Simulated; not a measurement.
(Me)3Zr-NH-SiH3 (C₃H₁₃NSiZr): single points at one geometry.

```yaml
crystal:
  periodic: [false, false, false]
  atoms:
    - {symbol: Zr, position_ang: [-0.365571, -0.307755, -0.154238]}
    - {symbol: C, position_ang: [1.337284, -1.223257, -1.263387]}
    - {symbol: C, position_ang: [-2.283523, -1.077055, -0.990263]}
    - {symbol: C, position_ang: [-0.202026, -0.947019, 1.972510]}
    - {symbol: N, position_ang: [-0.224294, 1.732661, -0.263538]}
    - {symbol: Si, position_ang: [1.208645, 2.518550, 0.377279]}
    - {symbol: H, position_ang: [2.112868, -1.599079, -0.557575]}
    - {symbol: H, position_ang: [1.841762, -0.536161, -1.976940]}
    - {symbol: H, position_ang: [0.965628, -2.099452, -1.845018]}
    - {symbol: H, position_ang: [-2.581463, -0.535618, -1.917231]}
    - {symbol: H, position_ang: [-3.120463, -0.979535, -0.261791]}
    - {symbol: H, position_ang: [-2.199099, -2.155956, -1.255502]}
    - {symbol: H, position_ang: [-1.025994, -1.665989, 2.193518]}
    - {symbol: H, position_ang: [0.759626, -1.485006, 2.138395]}
    - {symbol: H, position_ang: [-0.260022, -0.127565, 2.720818]}
    - {symbol: H, position_ang: [-0.940443, 2.352221, -0.665756]}
    - {symbol: H, position_ang: [1.984504, 3.291874, -0.659844]}
    - {symbol: H, position_ang: [0.918687, 3.453517, 1.525177]}
    - {symbol: H, position_ang: [2.073892, 1.390642, 0.883365]}
basis:
  gaussian: {orbitals: def2-TZVP, initial_orbitals: start.molden}
hamiltonian: {xc: r2scan, dispersion: d4}
scf: {omitted_lower_state_checks: [starts]}
output: {orbitals: {seedname: orbitals}}
```

The file start.molden holds the orbitals of an earlier run on this structure, at another level or in another basis.

```sh
$ dft run in.yaml --threads 4 --pin off --events-out ev --progress --plain --max-ram 4787MiB
```

Shortened log:

```
Functional definition: r2SCAN
1840 factors; their error is unknown
mean field evaluation 1: about -13971.8190 eV, gradient 6.4e0 eV
mean field evaluation 2: about -13971.8825 eV, gradient 6.5e-2 eV
mean field evaluation 4: about -13971.8461 eV, gradient 2.7e-4 eV
mean field -13971.84607747 eV, -513.4558728894 hartree, gradient 1.7e-5 eV, S^2 0.000000; 0 other end points of the search recorded, 0 dependent functions left out
reference -13971.84609791 eV, -513.4558736408 hartree; 32, 32 occupied and 247, 247 virtual orbitals, 1840 factors
Total energy: -13971.96949546 eV, -513.4604084171 hartree
Checks for a lower state left out: starts
```

Hardware: 4 threads of Intel Xeon 6975P-C on a shared host. Wall time 3.4 s.

First input, but with `gaussian: {orbitals: def2-SVP, initial_orbitals: start.molden}`, `hamiltonian: {xc: {name: LC-wPBE, parameters: {omega: 0.15/bohr}}}` (abridged; 1.4 s):

```
Functional definition: LC-wPBE
mean field -13958.18131339 eV, -512.9537020719 hartree, gradient 2.7e-5 eV, S^2 0.000000
Total energy: -13958.18131350 eV, -512.9537020759 hartree
Checks for a lower state left out: starts
```

First input, but with `gaussian: {orbitals: def2-SVP, initial_orbitals: start.molden}`, `hamiltonian: {xc: {name: LC-wPBE, parameters: {omega: 0.3/bohr}}}` (abridged; 1.6 s):

```
Functional definition: LC-wPBE
mean field -13960.24540765 eV, -513.0295561371 hartree, gradient 2.0e-5 eV, S^2 0.000000
Total energy: -13960.24540768 eV, -513.0295561380 hartree
Checks for a lower state left out: starts
```

Geometry: PBE-D4/def2-SVP.

In the def2 sets Zr takes a core potential; there is no spin–orbit coupling.
